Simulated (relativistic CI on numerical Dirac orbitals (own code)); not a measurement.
# Slater and spin-orbit integrals, Cn LXVI

Calculated at this level of theory: Dirac-Coulomb-Breit CI, separate exchange-only KLI orbitals for each configuration, a model potential for QED, unscaled Slater integrals (own radial code, finite nucleus).

Slater integrals F^k, G^k are unscaled and averaged over j, outside the closed core [Ar] 3d10; ζ comes from projecting the Hamiltonian with its Breit term on Σ l·s of the shell.

- 4s2.4p6.4d10.4f: ζ(4f) = 107300 cm⁻¹; <r>(4f) = 0.2209, <r^2>(4f) = 0.05509 (bohr units).
- 4s2.4p6.4d9.4f2: ζ(4d) = 475790, F^2(4f,4f) = 485830, F^4(4f,4f) = 320000, F^6(4f,4f) = 235140, F^2(4d,4f) = 416010, F^4(4d,4f) = 269040, G^1(4d,4f) = 400470, G^3(4d,4f) = 283420, G^5(4d,4f) = 210460, ζ(4f) = 106750 cm⁻¹; <r>(4d) = 0.2414, <r^2>(4d) = 0.06687, <r>(4f) = 0.2211, <r^2>(4f) = 0.05521 (bohr units).
- 4s2.4p5.4d10.4f2: ζ(4p) = 4.6248e+06, F^2(4f,4f) = 485860, F^4(4f,4f) = 320010, F^6(4f,4f) = 235150, F^2(4p,4f) = 426270, G^2(4p,4f) = 327720, G^4(4p,4f) = 242830, ζ(4f) = 106510 cm⁻¹; <r>(4p) = 0.2366, <r^2>(4p) = 0.06401, <r>(4f) = 0.2211, <r^2>(4f) = 0.0552 (bohr units).

Averages of the first 10 configurations, taken without configuration mixing, which lowers the lowest level and can move excited configurations by several eV; other configurations of the list can lie among them:

```csv
Configuration,Parity,States,Average energy above the lowest level (eV)
4s2.4p6.4d10.4f,odd,14,27.5
4s2.4p6.4d9.4f2,even,910,515.1
4s2.4p5.4d10.4f2,odd,546,1254.6
4s2.4p6.4d10.5s,even,2,817.3
4s2.4p4.4d10.4f3,odd,5460,2483.7
4s2.4p6.4d10.5p,odd,6,1171.5
4s.4p6.4d10.4f2,even,182,2069.1
4s2.4p6.4d9.4f.5s,odd,280,1299.2
4s2.4p6.4d8.4f2.5s,even,8190,1785.9
4s2.4p6.4d10.5d,even,10,1497.6
```

The run behind this needed 1.1 s on one thread (processor not recorded).
